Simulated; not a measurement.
Results of a calculation; reference values are marked as such.
Pu+, 93 electrons, occupied as [Rn] 5f5 7s2 (not the ground configuration). Code: a radial shooting solver on a logarithmic mesh with Libxc functionals. Model: Dirac Kohn-Sham, PBE, spin-unpolarised, spherical densities, finite nucleus; open shells are shared between the two j in proportion to 2j + 1; Fermi nuclear charge, rms radius 5.8948 fm.

Normalised radial functions P(r) = r R(r) (large component), r in bohr:

```
   r/bohr * 5d5/2, o 6p3/2, + 5f7/2 (the largest magnitude, 1.27, reaches the edge; | marks zero, & curves that meet)
0.0007345                             &
 0.001003                             &
 0.001382                             &
 0.001888                             &
   0.0026                             &
 0.003552                             &
 0.004891                             &
 0.006682                             &o
 0.009203                             &o
  0.01267                             & o
  0.01731                             +* o
  0.02384                             + *o
  0.03257                             +  &
  0.04486                             + o   *
  0.06128                             o+       *
  0.08439                          o  |  +       *
   0.1153                        o    |    +  *
   0.1588                            &|       +
   0.2187                 *           |    o    +
   0.2987               *             |     o +
   0.4114                           o*|+
    0.562                   o+        |                 *
   0.7739           +            o    |                          *
    1.057         +                   |        o          *
    1.456             +               |        *        o
    1.989                   +         | *             o
    2.739                        +    *        o
    3.772                           + *  o
    5.154                            +&
    7.097                             &
    9.696                             &
```

5d5/2: eigenvalue -113.47 eV, 2 radial nodes at r = 0.154, 0.418 bohr, <r> = 0.854 bohr, 90 % of the charge inside 1.24 bohr. 6p3/2: eigenvalue -29.675 eV, 4 radial nodes at r = 0.0606, 0.170, 0.389, 0.877 bohr, <r> = 1.80 bohr, 90 % of the charge inside 2.60 bohr. 5f7/2: eigenvalue -12.102 eV, 1 radial node at r = 0.422 bohr, <r> = 1.34 bohr, 90 % of the charge inside 2.17 bohr.

Timing: the calculation behind this needed 0.24 s (wall time) on one thread (processor not recorded).
